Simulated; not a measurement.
Values are calculated unless marked as measured or tabulated.
Question: Og I, configuration [Rn] 5f14 6d10 7s2 7p6 (a chosen configuration; the ground configuration is not known). Level of theory: Dirac Kohn-Sham, SOGGA, spin-unpolarised, spherical densities, point nucleus (a radial shooting solver on a logarithmic mesh with Libxc functionals). Some entries of the table are withheld. Estimate them.

| orbital | occ. | eigenvalue (hartree) | <r^2> (bohr^2) |
|---|---|---|---|
| 1s1/2 | 2 | (1) | 0.0001121 |
| 2s1/2 | 2 | -1728.366 | (2) |
| 2p1/2 | 2 | -1673.673 | 0.0009983 |
| 2p3/2 | 4 | -1124.183 | 0.002156 |
| 3s1/2 | 2 | -468.6404 | 0.01069 |
| 3p1/2 | 2 | -445.2297 | 0.009316 |
| 3p3/2 | 4 | -310.8410 | 0.01537 |
| 3d3/2 | 4 | -280.2699 | 0.01117 |
| 3d5/2 | 6 | -259.3667 | 0.01266 |
| 4s1/2 | 2 | -137.9110 | 0.04825 |
| 4p1/2 | 2 | -126.9569 | (3) |
| 4p3/2 | 4 | -87.95996 | (4) |
| 4d3/2 | 4 | -72.90141 | 0.06647 |
| 4d5/2 | 6 | -67.11207 | 0.07297 |
| 4f5/2 | 6 | -47.43635 | 0.06130 |
| 4f7/2 | 8 | -45.70378 | 0.06411 |
| 5s1/2 | 2 | -38.15814 | 0.1833 |
| 5p1/2 | 2 | -33.26809 | 0.1895 |
| 5p3/2 | 4 | -21.64499 | 0.2808 |
| 5d3/2 | 4 | -15.12301 | 0.3090 |
| 5d5/2 | 6 | -13.57703 | 0.3387 |
| 6s1/2 | 2 | -8.18152 | 0.7105 |
| 6p1/2 | 2 | -6.31410 | 0.7935 |
| 5f5/2 | 6 | -5.74745 | 0.4244 |
| 5f7/2 | 8 | -5.38831 | 0.4443 |
| 6p3/2 | 4 | -3.53484 | 1.246 |
| 6d3/2 | 4 | -1.42907 | 1.807 |
| 6d5/2 | 6 | -1.17414 | 2.053 |
| 7s1/2 | 2 | -1.01887 | 3.576 |
| 7p1/2 | 2 | -0.53981 | 4.910 |
| 7p3/2 | 4 | -0.19870 | 10.13 |

Answer: 
(1) 1s1/2 eigenvalue (hartree): -8260.860
(2) 2s1/2 <r^2> (bohr^2): 0.001581
(3) 4p1/2 <r^2> (bohr^2): 0.04678
(4) 4p3/2 <r^2> (bohr^2): 0.07074

Run time: the calculation behind this took 0.28 s of wall time on one thread (processor not recorded).
